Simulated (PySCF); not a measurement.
NICS in isomers of C4H8FN3Si.

NICS = −σ at a ghost point: NICS(0) at the centroid of the ring atoms, NICS(1) 1 Å to either side along the normal of their mean plane, zz for the tensor component along that normal. Level: GIAO PBE0/pcSseg-1 (PySCF, non-relativistic, gas phase) on the GFN2-xTB geometries, one conformer each. Atom numbers follow the mapped SMILES.

Problem. Order these rings by mean NICS(1)zz, lowest (most negative) first (ppm).
A. ring Si3–N4–C5–C6–N9 in `[N:1]#[C:2][Si@@H:3]1[NH:4][CH2:5][C@H:6]([CH2:7][F:8])[NH:9]1`
B. ring N4–C5–N6–C7–C8 in `[CH3:1][NH:2][SiH2:3][n:4]1[cH:5][n:6][cH:7][c:8]1[F:9]`
C. ring N4–N5–C6–C7–N9 in `[CH3:1][SiH:2]([CH3:3])[n:4]1[n:5][cH:6][c:7]([F:8])[n:9]1`

Solution. C (-30.8), B (-26.5), A (-4.2).

```
                  SMILES                                                      ring  NICS(0)  NICS(1)  NICS(1)zz  HOMA  rms pucker (Å)  ring atoms with four or more neighbours
     C[SiH](C)n1ncc(F)n1       5-membered ring with 3 N; formal bonds all aromatic    -13.2    -12.6      -30.8  0.97            0.00                                        0
        CN[SiH2]n1cncc1F       5-membered ring with 2 N; formal bonds all aromatic    -12.8    -10.0      -26.5  0.88            0.00                                        0
N#C[Si@@H]1NC[C@H](CF)N1  5-membered ring with 2 N and Si; formal bonds all single     -7.9     -2.9       -4.2     –            0.15                                        3
```

NICS(0) gives the same order. The isotropic NICS(1) gives the same order. HOMA uses Krygowski's 1993 parameters; it is left out where a ring has a four-coordinate atom, a triple bond, no multiple bond or a kind of bond without parameters. NICS(1) and NICS(1)zz are means over the two faces.

Cost: 3 timed runs behind this (PBE0/pcSseg-1 NMR shielding; inputs of 17 atoms) took 33 to 92 s of wall time each, on one thread of Arm Neoverse V1 or Intel Xeon at 2.5 GHz (where recorded). Some machines were shared with other jobs, which can slow a run.
